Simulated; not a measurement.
C$_{2}$H$_{3}$S (SMILES [CH]1CS1), doublet (typed; the unrestricted solution is spin-contaminated), at a GFN2-xTB geometry, with bond 5-3 at 1.8 times its length; HF/cc-pVDZ.

The input:
Input:
```yaml
crystal:
  periodic: [false, false, false]
  atoms:
    - {symbol: C, position_ang: [0.05294100, -0.72357840, -0.77568242]}
    - {symbol: S, position_ang: [-0.04899591, -0.07457410, 0.80861060]}
    - {symbol: C, position_ang: [-0.03531601, 0.72953333, -0.83481913]}
    - {symbol: H, position_ang: [0.83595114, -1.37166937, -1.11628781]}
    - {symbol: H, position_ang: [1.51723043, 1.84930946, -1.24021842]}
    - {symbol: H, position_ang: [-0.98497645, 1.17749431, -1.09843144]}
basis:
  gaussian:
    orbitals: cc-pVDZ
hamiltonian:
  xc: hf
magnetization: {spin_polarized: true, initial_magnetization: 1}
scf: {lower_state_search: standard}
```

Output, abridged:

```
Functional definition: HF
586 factors; integrals over basis functions are off by at most 1.1e-3 eV
mean field evaluation 1: about -12918.1113 eV, gradient 1.1e1 eV
mean field evaluation 2: about -12918.2157 eV, gradient 1.1e1 eV
mean field evaluation 4: about -12919.5060 eV, gradient 2.2e0 eV
mean field evaluation 8: about -12919.6559 eV, gradient 6.3e-1 eV
mean field evaluation 16: about -12920.2481 eV, gradient 5.2e-4 eV
mean field evaluation 32: about -12920.2481 eV, gradient 1.3e-5 eV
mean field evaluation 64: about -12920.2037 eV, gradient 3.1e-1 eV
mean field evaluation 96: about -12919.6430 eV, gradient 8.8e-4 eV
mean field -12920.24810896 eV, -474.8103603454 hartree, gradient 2.4e-5 eV, S^2 1.358797; 6 other end points of the search recorded, 0 dependent functions left out
reference -12920.24810896 eV, -474.8103603454 hartree; 16, 15 occupied and 45, 46 virtual orbitals, 586 factors
Total energy: -12920.24810896 eV, -474.8103603454 hartree
```
